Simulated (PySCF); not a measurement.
Isomers of C6H8Si.

All values: PBE0/pcSseg-1 (PySCF) at GFN2-xTB geometries, gas phase, one conformer each.

Question: Rank by the highest Hirshfeld charge on any atom, highest value first.
A. `C=CC#CC(=C)[SiH3]`
B. `C(C=C=C)#C[SiH2]C`
C. `[CH:1]#[C:2][C:3]1=[CH:4][SiH2:5][CH2:6][CH2:7]1` with C3–C4–Si5–C6 8°, C4–Si5–C6–C7 -15°, Si5–C6–C7–C3 18°, C2–C3–C7–C6 168°
D. `[SiH3][C@]12C=C[C@H]1C=C2`

Answer: B (+0.362 e), C (+0.339 e), A (+0.319 e), D (+0.304 e).

Question: Rank by HOMO–LUMO gap, highest first.
A. `C1=C[C@H]2[C@@]1(C=C2)[SiH3]`
B. `[CH:1]#[C:2][C:3]1=[CH:4][SiH2:5][CH2:6][CH2:7]1` with C3–C4–Si5–C6 8°, C4–Si5–C6–C7 -15°, Si5–C6–C7–C3 18°, C2–C3–C7–C6 168°
C. `C=C(C#CC=C)[SiH3]`

Answer: A (6.60 eV), B (5.98 eV), C (5.20 eV).

Question: Rank by the lowest Hirshfeld charge on any atom, lowest value first.
A. `[CH:1]#[C:2][C:3]1=[CH:4][SiH2:5][CH2:6][CH2:7]1` with C3–C4–Si5–C6 8°, C4–Si5–C6–C7 -15°, Si5–C6–C7–C3 18°, C2–C3–C7–C6 168°
B. `C([SiH2]C)#CC=C=C`
C. `C=CC#CC(=C)[SiH3]`

Answer: B (-0.209 e), A (-0.157 e), C (-0.080 e).

All values together:

| SMILES | μ (D) | HOMO (eV) | LUMO (eV) | lowest IAO charge (e) | highest IAO charge (e) | lowest Hirshfeld charge (e) | highest Hirshfeld charge (e) |
| --- | --- | --- | --- | --- | --- | --- | --- |
| C=CC#CC(=C)[SiH3] | 0.33 | -6.66 | -1.46 | -0.286 (C) | +0.624 (Si) | -0.080 (C) | +0.319 (Si) |
| [SiH3][C@]12C=C[C@H]1C=C2 | 0.48 | -7.02 | -0.41 | -0.238 (C) | +0.601 (Si) | -0.079 (C/H) | +0.304 (Si) |
| C=C=CC#C[SiH2]C | 1.25 | -6.97 | -0.95 | -0.715 (C) | +0.793 (Si) | -0.209 (C) | +0.362 (Si) |
| C#CC1=C[SiH2]CC1 | 0.55 | -7.04 | -1.06 | -0.542 (C) | +0.750 (Si) | -0.157 (C) | +0.339 (Si) |

Conformers: `[CH:1]#[C:2][C:3]1=[CH:4][SiH2:5][CH2:6][CH2:7]1` with C3–C4–Si5–C6 8°, C4–Si5–C6–C7 -15°, Si5–C6–C7–C3 18°, C2–C3–C7–C6 168°.

Run times: 4 timed runs behind this (PBE0/pcSseg-1 NMR shielding; inputs of 15 atoms) needed 21 to 40 s of wall time each, on one thread of Arm Neoverse N1 or Arm Neoverse V2. The hosts were shared with other jobs, which can slow a run.
